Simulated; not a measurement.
The numbers below are computed, except where a source is named.
Removal energies from the mendelevium ion Md3+, [Rn] 5f(5/2: 6, 7/2: 6), by Delta-SCF beside the eigenvalue of the level emptied. Level of theory: Dirac Kohn-Sham, PBE, spin-unpolarised, spherical densities, finite nucleus; Fermi nuclear charge, rms radius of each element as measured or else 0.836 A^(1/3) + 0.57 fm (a radial shooting solver on a logarithmic mesh with Libxc functionals). Sub-shells are occupied by j as written (lower j first in brackets).

removed from                         final configuration  Delta-SCF (eV)  -eigenvalue (eV)
5f7/2                            [Rn] 5f(5/2: 6, 7/2: 5)          42.632            34.351
5f5/2                            [Rn] 5f(5/2: 5, 7/2: 6)          45.021            36.618
6p3/2         [Hg] 5f(5/2: 6, 7/2: 6) 6p(1/2: 2, 3/2: 3)          56.554            50.003
6p1/2         [Hg] 5f(5/2: 6, 7/2: 6) 6p(1/2: 1, 3/2: 4)          73.958            66.635

Cost: 5 timed runs behind this took 0.22 to 0.33 s of wall time each (median 0.26 s), on one thread (processor not recorded).
